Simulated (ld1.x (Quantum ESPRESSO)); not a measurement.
# An odd input for ld1.x (Quantum ESPRESSO) 7.5 (uranium (U))

Command:

```bash
ld1.x < U.in > U.out
```

Input:

```
&input
   title='U', zed=92., rel=0, dft='PBESOL', iswitch=3,
   config='[Rn] 5f2.5 6d1.5 7s2 7p0',
   nld=4, rlderiv=4.30, eminld=-5.0, emaxld=5.0, deld=0.02
 /
 &inputp
   pseudotype=3, tm=.false., lloc=-2, rcloc=2.95,
   nlcc=.true., new_core_ps=.true.,
   which_augfun='PSQ', rmatch_augfun=1.60,
   file_pseudopw='U.UPF', file_wfcaegen='ae.wfc', file_wfcncgen='nc.wfc', file_beta='beta', file_chi='chi', file_wfcusgen='us.wfc'
 /
8
6S  1  0   2.00   0.00  2.10  2.40  0.0
7S  2  0   2.00   0.00  2.10  2.40  0.0
6P  2  1   6.00   0.00  2.40  2.60  0.0
7P  3  1   0.00   0.00  2.40  2.60  0.0
6D  3  2   1.50   0.00  3.55  3.95  0.0
6D  3  2   0.00   0.10  3.55  3.95  0.0
5F  4  3   2.50   0.00  1.55  1.70  0.0
5F  4  3   0.00  -0.25  1.55  1.70  0.0
 &test
   configts(1)='5f2.5 6s2 6p6 6d1.5 7s2 7p0'
 /
```

This is an input that runs to its end, with one change: tm switched.

Question: How does the run end?

Answer: The program runs through. The occupied levels of the test differ from the all-electron ones by at most 0.00000 Ry (unchanged input: 0.00000 Ry).

```
     4 3     5F   1( 2.50)       -0.86390       -0.86390        0.00000
     1 0     6S   1( 2.00)       -2.73644       -2.73644        0.00000
     2 1     6P   1( 6.00)       -1.71482       -1.71482        0.00000
     3 2     6D   1( 1.50)       -0.31217       -0.31217        0.00000
     2 0     7S   1( 2.00)       -0.26195       -0.26195        0.00000
     3 1     7P   1( 0.00)       -0.10578       -0.10578        0.00000

     eps = 2.3E-15  iter =  6

     Etot =  -51326.156282 Ry,  -25663.078141 Ha, -698327.931552 eV
     Etotps =  -180.159295 Ry,     -90.079647 Ha,   -2451.192081 eV

     Ekin =      36.354242 Ry,      18.177121 Ha,     494.624657 eV
     Encl =    -179.372542 Ry,     -89.686271 Ha,   -2440.487755 eV
     Ehrt =      84.643778 Ry,      42.321889 Ha,    1151.637266 eV
     Ecxc =     -97.167275 Ry,     -48.583637 Ha,   -1322.028124 eV
     (Ecc =     -79.108888 Ry,     -39.554444 Ha,   -1076.331253 eV)
     Epseu=     -24.617498 Ry,     -12.308749 Ha,    -334.938125 eV

     ---------------------- End of pseudopotential test ----------------------
```

Of two timed runs behind this, the shorter needed 1.2 s of wall time and the longer 5.6 s, on one thread (processor not recorded).
